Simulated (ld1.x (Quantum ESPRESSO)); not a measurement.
## Scattering properties, PAW potential for F

```json
{
 "Element": "F (Z = 9)",
 "Generator": "ld1.x (Quantum ESPRESSO) 7.5",
 "Type": "PAW",
 "Functional": "PBE",
 "Relativity": "scalar-relativistic",
 "Frozen core": "[He]",
 "Valence charge": "7",
 "Reference configuration": "2s2 2p5",
 "Partial waves": "2s (bound): rcut 0.68, rcutus 0.74 bohr; 2s channel at 2.05 Ry: rcut 0.68, rcutus 0.74 bohr; 2p (bound): rcut 2.20, rcutus 2.32 bohr; 2p channel at 0.1 Ry: rcut 2.20, rcutus 2.32 bohr; 3d channel at 0.05 Ry: rcut 1.52, rcutus 2.04 bohr; 3d channel at 1.3 Ry: rcut 1.52, rcutus 2.04 bohr",
 "Local potential": "all-electron potential smoothed inside 1.98 bohr (lloc = -2)",
 "Core correction": "a·sin(br)/r model core inside 0.35 bohr",
 "Augmentation charge": "PSQ, radius 0.56 bohr"
}
```

The phase is arctan(r·u′/u) with u = r·R(r), unwrapped; energies in Ry, scanned from -4 to 5 Ry. A pole is an energy at which the radial function vanishes at the test radius. The pseudo phase is shifted by a multiple of π to meet the all-electron one at the reference energy, and phase errors are pseudo minus all-electron; the curves can meet again beyond the range given. Levels narrower than the energy grid can be missing from the lists of poles.

Task: For each channel, where are the poles, and over which energies does the pseudopotential scatter like the atom?

Result:

```json
{"channel": "s", "radius (bohr)": "2.54", "reference energy (Ry)": "-2.20", "poles, all-electron": "-2.13, 3.58", "poles, pseudo": "-2.13, 3.58", "unbroken range about the reference energy with phases within 0.05 rad": "the whole range", "phase error 1 Ry above the reference energy (rad)": "+0.000"}
{"channel": "p", "radius (bohr)": "2.54", "reference energy (Ry)": "-0.82", "poles, all-electron": "-0.68, 4.02", "poles, pseudo": "-0.68, 4.26", "unbroken range about the reference energy with phases within 0.05 rad": "the whole range", "phase error 1 Ry above the reference energy (rad)": "+0.000"}
{"channel": "d", "radius (bohr)": "2.54", "reference energy (Ry)": "0.05", "poles, all-electron": "3.57", "poles, pseudo": "3.57", "unbroken range about the reference energy with phases within 0.05 rad": "the whole range", "phase error 1 Ry above the reference energy (rad)": "+0.000"}
```

Phases in the s channel:

```tsv
E (Ry)	all-electron	pseudo
-4.00	1.360	1.360
-3.76	1.351	1.351
-3.52	1.340	1.340
-3.28	1.327	1.327
-3.04	1.310	1.310
-2.80	1.283	1.283
-2.56	1.228	1.228
-2.32	0.875	0.875
-2.08	-1.647	-1.647
-1.84	-1.769	-1.769
-1.60	-1.815	-1.815
-1.36	-1.849	-1.849
-1.12	-1.881	-1.881
-0.88	-1.917	-1.917
-0.64	-1.960	-1.960
-0.40	-2.014	-2.014
-0.16	-2.087	-2.087
0.08	-2.192	-2.192
0.32	-2.352	-2.352
0.56	-2.615	-2.615
0.80	-3.031	-3.031
1.04	-3.539	-3.539
1.28	-3.941	-3.941
1.52	-4.191	-4.191
1.76	-4.346	-4.346
2.00	-4.447	-4.447
2.24	-4.518	-4.518
2.48	-4.571	-4.571
2.72	-4.612	-4.612
2.96	-4.646	-4.646
3.20	-4.674	-4.674
3.44	-4.699	-4.699
3.68	-4.722	-4.722
3.92	-4.742	-4.742
4.16	-4.762	-4.763
4.40	-4.782	-4.782
4.64	-4.802	-4.802
4.88	-4.823	-4.823
```

Run time: the calculation behind this took 4.9 s (wall time) on one thread (processor not recorded).
